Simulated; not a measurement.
Charge is removed step by step from the 6d down level of Ds, starting from [Rn] 5f14 6d(up 5, down 4) 7s1. All-electron calculation, scalar-relativistic Kohn-Sham, PBE, spin-polarised, spherical densities, point nucleus; open shells are filled with parallel spins first (spin-orbit coupling, left out, can overturn this in heavy ions). Program: a radial shooting solver on a logarithmic mesh with Libxc functionals.

removed (e)  E - E(0) (eV)  eigenvalue (eV)  E minus straight line (eV)
0                    0.000           -5.161                       0.000
0.25                 1.554           -7.284                      -0.836
0.5                  3.651           -9.501                      -1.129
0.75                 6.312          -11.804                      -0.857
1                    9.559          -14.184                       0.000

Removing the whole electron costs 9.559 eV by Delta-SCF, against 5.161 eV from minus the eigenvalue at the starting occupation. Slater's transition state (half an electron removed) gives 9.501 eV. Integrating minus the eigenvalue over the occupation (Janak's theorem) gives 9.558 eV. In this scalar-relativistic scheme the density is built from large components alone, so the theorem holds only approximately. The mean slope of the eigenvalue, de/dn, is 9.02 eV per electron.

Cost: 5 timed runs behind this took 0.44 to 0.46 s of wall time each (median 0.44 s), on one thread (processor not recorded).
